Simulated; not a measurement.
Values are calculated unless marked as measured or tabulated.
All-electron atom: Pu48+ in [Kr] 4d10. Level of theory: Dirac Kohn-Sham, PBE, spin-unpolarised, spherical densities, finite nucleus; Fermi nuclear charge, rms radius 5.8948 fm (a radial shooting solver on a logarithmic mesh with Libxc functionals).

Normalised radial functions P(r) = r R(r) (large component), r in bohr:

r          3d3/2    4p1/2    4p3/2
0.000973  0.0003   0.0625   0.0071
0.001237  0.0005   0.0778   0.0109
0.001572  0.0009   0.0973   0.0169
0.001983  0.0014   0.1214   0.0256
0.002521  0.0024   0.1535   0.0392
0.003205  0.0042   0.1952   0.0595
0.004074  0.0073   0.2490   0.0895
0.005179  0.0127   0.3180   0.1331
0.006584  0.0223   0.4049   0.1950
0.00837   0.0392   0.5111   0.2801
0.01064   0.0688   0.6343   0.3921
0.01353   0.1196   0.7658   0.5309
0.0172    0.2053   0.8849   0.6873
0.02186   0.3450   0.9554   0.8363
0.02757   0.5543   0.9263   0.9294
0.03505   0.8713   0.7339   0.9049
0.04455   1.3019   0.3301   0.6800
0.05664   1.8233  -0.2668   0.2093
0.072     2.3537  -0.9146  -0.4504
0.09153   2.7444  -1.3283  -1.0775
0.1164    2.8194  -1.1745  -1.3077
0.1479    2.4746  -0.3088  -0.8264
0.188     1.7865   0.9746   0.3158
0.239     1.0130   1.9884   1.5485
0.3015    0.4402   2.1548   2.1123
0.3832    0.1286   1.5318   1.7738
0.4872    0.0235   0.7106   0.9594
0.6193    0.0024   0.2031   0.3220
0.7873    0.0001   0.0322   0.0610
1.001     0.0000   0.0024   0.0057

3d3/2: eigenvalue -6158.6 eV, 0 radial nodes, <r> = 0.130 bohr, 90 % of the charge inside 0.202 bohr. 4p1/2: eigenvalue -3364.1 eV, 2 radial nodes at r = 0.0512, 0.157 bohr, <r> = 0.287 bohr, 90 % of the charge inside 0.412 bohr. 4p3/2: eigenvalue -3050.7 eV, 2 radial nodes at r = 0.0614, 0.177 bohr, <r> = 0.315 bohr, 90 % of the charge inside 0.451 bohr.

Cost: the run behind this took 0.1 s of wall time on one thread (processor not recorded).
